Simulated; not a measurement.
Energy profile

The step: C₃H₉B ([CH3][B]([CH3])[CH3]) + NH₃ → C₂H₈BN ([CH3][B]([CH3])[NH2]) + CH₄; bonds formed: C2–H5; dative contacts that become bonds: B1–N6; bonds broken: B1–C2, H5–N6 (atoms numbered as in the saddle structure below).

```json
{"atom": "B1", "x (Å)": "-0.0993", "y (Å)": "0.1437", "z (Å)": "-0.1398"}
{"atom": "C2", "x (Å)": "0.7658", "y (Å)": "-0.9731", "z (Å)": "1.0832"}
{"atom": "C3", "x (Å)": "0.6175", "y (Å)": "-0.0958", "z (Å)": "-1.5407"}
{"atom": "C4", "x (Å)": "-1.6550", "y (Å)": "-0.1590", "z (Å)": "0.0091"}
{"atom": "H5", "x (Å)": "0.6952", "y (Å)": "0.3936", "z (Å)": "1.0354"}
{"atom": "N6", "x (Å)": "0.3018", "y (Å)": "1.5392", "z (Å)": "0.5053"}
{"atom": "H7", "x (Å)": "1.8591", "y (Å)": "-1.0216", "z (Å)": "1.0947"}
{"atom": "H8", "x (Å)": "0.3805", "y (Å)": "-1.0625", "z (Å)": "2.1036"}
{"atom": "H9", "x (Å)": "0.4137", "y (Å)": "-1.8441", "z (Å)": "0.5320"}
{"atom": "H10", "x (Å)": "0.4718", "y (Å)": "-1.1117", "z (Å)": "-1.9190"}
{"atom": "H11", "x (Å)": "0.1967", "y (Å)": "0.5871", "z (Å)": "-2.2881"}
{"atom": "H12", "x (Å)": "1.6979", "y (Å)": "0.0858", "z (Å)": "-1.5122"}
{"atom": "H13", "x (Å)": "-2.0290", "y (Å)": "-0.0178", "z (Å)": "1.0295"}
{"atom": "H14", "x (Å)": "-2.2229", "y (Å)": "0.5199", "z (Å)": "-0.6379"}
{"atom": "H15", "x (Å)": "-1.9154", "y (Å)": "-1.1780", "z (Å)": "-0.2911"}
{"atom": "H16", "x (Å)": "-0.4305", "y (Å)": "2.0779", "z (Å)": "0.9395"}
{"atom": "H17", "x (Å)": "0.9521", "y (Å)": "2.1164", "z (Å)": "-0.0035"}
```

Electronic energies by CCSD(T) at an estimated basis limit (MP2 extrapolated from triple and quadruple zeta, plus CCSD(T) − MP2 in triple zeta), on PBE0-D4/def2-TZVP structures; C$_{3}$H$_{12}$BN, singlet; no counterpoise correction. Basis: def2-TZVPP and def2-QZVPP; cores frozen in the correlated methods. Extrapolation: Hartree–Fock as exp(−7.88 √X), correlation as X^−2.97.

Give the profile in eV, counted from the separated reactants. (An estimate is asked for; the value comes from the calculation.)

By the calculation:
```csv
point,eV
"separated: C$_{3}$H$_{9}$B (linked as [CH3][B]([CH3])[CH3]; B1, C2, C3, C4, H7, H8, H9, H10, H11, H12, H13, H14, H15; singlet) + NH$_{3}$ (H5, N6, H16, H17; singlet)",0.000
start structure,-0.757
saddle,1.036
end structure,-1.427
"separated: C$_{2}$H$_{8}$BN (linked as [CH3][B]([CH3])[NH2]; B1, C3, C4, N6, H10, H11, H12, H13, H14, H15, H16, H17; singlet) + CH$_{4}$ (C2, H5, H7, H8, H9; singlet)",-1.376
```

T1 diagnostic: at most 0.011. The end structure is not quite a true minimum (one mode of 30i cm⁻¹).

The step is the kind of exchange with an N–H group that builds nitride films in atomic layer and chemical vapour deposition.

For scale, one of the runs: CCSD(T)/def2-TZVPP, 323 basis functions, launched by `dft run in.yaml --threads 8 --pin off --events-out ev --progress --plain --max-ram 19148MiB`. Time: 49 s of wall clock on 8 CPU threads of an Intel Xeon 6975P-C; the host was shared. Peak host memory: 16 GiB.
